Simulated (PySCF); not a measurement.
All values below come from TPSSh-D3(BJ)/def2-TZVP // BP86-D3(BJ)/def2-SVP (PySCF). Gas-phase values, no solvent. One relaxed conformer stands for a flexible species; it need not be the lowest. 

Reference species: [Ti(OCH3)4] (neutral, multiplicity 1).

```json
{
  "coordination_number": "4",
  "HOMO–LUMO gap": "5.37 eV",
  "HOMO": "-6.71 eV"
}
```

Changed species: [Ti(OCH3)(SH)3] (3 of 4 OCH3 replaced by SH; the reference has 0 of 4 OCH3 replaced by SH).

**Question.** What does the change do to the coordination number, HOMO–LUMO gap and HOMO?

**Answer.** the coordination number stays essentially unchanged; the HOMO–LUMO gap drops by 1.62 eV, to 3.75 eV; the HOMO decreases by 0.10 eV, to -6.81 eV.
